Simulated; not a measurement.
Values are calculated unless marked as measured or tabulated.
Effect of the nuclear size on the mendelevium ion Md+, [Rn] 5f13 7s1. Code: a radial shooting solver on a logarithmic mesh with Libxc functionals. Model: Dirac Kohn-Sham, exchange-only LDA, spin-unpolarised, spherical densities, finite nucleus; open shells are shared between the two j in proportion to 2j + 1; Fermi nuclear charge, rms radius 5.89 fm. The rms radius is varied about that value; shifts are against it.

[
 {"rms radius (fm)": "5.0319", "total energy shift (eV)": "-240", "density at nucleus (e/bohr^3)": "1.478e+07", "1s1/2 shift (meV)": "-90100", "2s1/2 shift (meV)": "-16800", "5p1/2 shift (meV)": "-31.4", "6s1/2 shift (meV)": "-60.2", "6p1/2 shift (meV)": "-3.25", "7s1/2 shift (meV)": "-4.74", "7p1/2 (empty) shift (meV)": "0.677"},
 {"rms radius (fm)": "5.462", "total energy shift (eV)": "-122", "density at nucleus (e/bohr^3)": "1.395e+07", "1s1/2 shift (meV)": "-45600", "2s1/2 shift (meV)": "-8500", "5p1/2 shift (meV)": "-15.9", "6s1/2 shift (meV)": "-30.4", "6p1/2 shift (meV)": "-1.65", "7s1/2 shift (meV)": "-2.40", "7p1/2 (empty) shift (meV)": "0.342"},
 {"rms radius (fm)": "5.8921", "total energy shift (eV)": "0", "density at nucleus (e/bohr^3)": "1.322e+07", "1s1/2 shift (meV)": "0.000", "2s1/2 shift (meV)": "0.000", "5p1/2 shift (meV)": "0.000", "6s1/2 shift (meV)": "0.000", "6p1/2 shift (meV)": "0.000", "7s1/2 shift (meV)": "0.000", "7p1/2 (empty) shift (meV)": "0.000"},
 {"rms radius (fm)": "6.169", "total energy shift (eV)": "79.7", "density at nucleus (e/bohr^3)": "1.28e+07", "1s1/2 shift (meV)": "29900", "2s1/2 shift (meV)": "5570", "5p1/2 shift (meV)": "10.5", "6s1/2 shift (meV)": "19.9", "6p1/2 shift (meV)": "1.09", "7s1/2 shift (meV)": "1.57", "7p1/2 (empty) shift (meV)": "-0.224"},
 {"rms radius (fm)": "6.717", "total energy shift (eV)": "240", "density at nucleus (e/bohr^3)": "1.204e+07", "1s1/2 shift (meV)": "90200", "2s1/2 shift (meV)": "16800", "5p1/2 shift (meV)": "31.6", "6s1/2 shift (meV)": "60.1", "6p1/2 shift (meV)": "3.29", "7s1/2 shift (meV)": "4.74", "7p1/2 (empty) shift (meV)": "-0.674"}
]

Slopes of the eigenvalues against <r^2> in GHz/fm^2, as finite differences over the two radii next to the reference (eigenvalue slopes, not the field-shift constants of lines): 1s1/2 2220000, 2s1/2 414000, 5p1/2 775, 6s1/2 1480, 6p1/2 80.5, 7s1/2 117, 7p1/2 (empty) -16.6.

Cost: 5 timed runs behind this took 0.23 to 0.24 s of wall time each (median 0.23 s), on one thread (processor not recorded).
